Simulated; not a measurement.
Input (BHLYP/def2-TZVPD):

Input:
```yaml
crystal:
  periodic: [false, false, false]
  atoms:
    - {symbol: Zn, position_ang: [-0.00000000, -0.00000000, -0.74981373]}
    - {symbol: Cl, position_ang: [0.00000000, 0.00000000, 1.32320071]}
basis:
  gaussian:
    orbitals: def2-TZVPD
hamiltonian:
  xc: {name: BHLYP}
total_charge: 1
output: {forces: true}
```

End of the output:

```
integrals: 0.04 GiB planned
689 factors; integrals over basis functions are off by at most 1.1e-3 eV
mean field: 0.30 GiB planned
mean field evaluation 1: about -60927.2451 eV, gradient 5.0e1 eV
mean field evaluation 2: about -60913.2306 eV, gradient 9.0e1 eV
mean field evaluation 4: about -60933.3923 eV, gradient 4.3e0 eV
mean field evaluation 8: about -60933.5087 eV, gradient 1.0e0 eV
mean field evaluation 16: about -60933.5119 eV, gradient 1.1e-4 eV
mean field -60933.51186700 eV, -2239.2652588945 hartree, gradient 2.6e-5 eV, S^2 0.000000; 0 other end points of the search recorded, 0 dependent functions left out
the calculation of the forces begins
reference -60933.51201827 eV, -2239.2652644534 hartree; 23, 23 occupied and 74, 74 virtual orbitals, 689 factors
Total energy: -60933.51201827 eV, -2239.2652644534 hartree
Atom 0 at    -0.000000    -0.000000    -0.749814 Å, force    -0.000000     0.000000     0.226831 eV/Å
Atom 1 at     0.000000     0.000000     1.323201 Å, force    -0.000000     0.000000    -0.226831 eV/Å
Dipole moment:    -0.000000    -0.000000    -1.226153 e Å
```
